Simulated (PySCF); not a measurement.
From computed data to an observable: oscillator strength and radiative lifetime

In(F)3(OH2) (F₃H₂InO), SMILES O.[F][In]([F])[F] (of its parts, which are bonded in the computed structure), neutral, multiplicity 1.

Geometry: B3LYP-D3(BJ)/def2-SVP. The geometry has at least one imaginary mode, so it is a saddle point at that level. The structure was generated by enumeration; whether it is a known compound was not checked. The def2 effective core potentials stand for the cores of In; spin–orbit coupling is left out.

TDA-LC-ωPBE/def2-SVPD (PySCF 2.14.0) puts the first singlet state with f over 0.02 at 7.14 eV (vertical), with the transition dipole (0.000, 0.000, 0.471) in atomic units.

**Question.** Find the oscillator strength, the wavelength and the radiative lifetime that this transition would have in vacuum if emission retraced absorption.

**Answer.** 
|μ|² = 0.2218 au, so |μ| = 1.20 D. ΔE = 7.14/27.211 = 0.2624 hartree. f = (2/3) ΔE |μ|² = 0.039 (the program prints 0.039).
λ = 1239.84/7.14 = 174 nm; ν = 57588 cm⁻¹.
Einstein's coefficient A = 0.6670 ν² f s⁻¹ (ν in cm⁻¹) = 8.6e7 s⁻¹, so τ = 1/A = 12 ns. This state is S1. The figure is the radiative limit of this one transition; relaxation, internal conversion, crossing to triplets and a medium change what is measured.
